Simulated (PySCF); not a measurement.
**Ionisation energy of Am⁷⁹⁺ by level of theory**

Am⁷⁹⁺ [Ne] 3s2 3p4 [3p1/2^2 3p3/2^2, M_J = 2] → Am⁸⁰⁺ [Ne] 3s2 3p3 [3p1/2^2 3p3/2^1, M_J = 3/2], as a difference of total energies. All numbers are calculated (PySCF 2.14, the two-component X2C-1e Hamiltonian, in an uncontracted even-tempered set (17 s from 32 bohr⁻², ratio 2.4; 15 p from 42 bohr⁻², ratio 2.4; 4 d from 140 bohr⁻², ratio 2.6; 4 f from 210 bohr⁻², ratio 2.6)). Correlated levels: 1s2 frozen; the 50 highest virtual spinors dropped. "Screened" scales the spin-orbit matrix elements by Boettger's factors to mimic the two-electron term; Breit and QED terms are absent.

| method | ionisation energy (eV) |
| --- | --- |
| GHF (spin-free) | 11142.3 |
| GMP2 (spin-free) | 11143.9 |
| GHF (screened spin-orbit) | 10840.3 |
| GMP2 (screened spin-orbit) | 10841.1 |

Breit and QED terms and the two-electron picture change are absent.

The spin-free rows relax to the high-spin LS determinant and lack the spin-orbit shift.

The labels give the starting determinants; with spin-orbit coupling the two ends relaxed to ⟨J²⟩ = 6.00, ⟨L²⟩ = 3.42, ⟨S²⟩ = 1.47 and ⟨J²⟩ = 3.75, ⟨L²⟩ = 2.72, ⟨S²⟩ = 1.52.

For comparison: 10830 ± 140 eV (theoretical estimate listed by NIST; NIST Atomic Spectra Database, ionization energies).
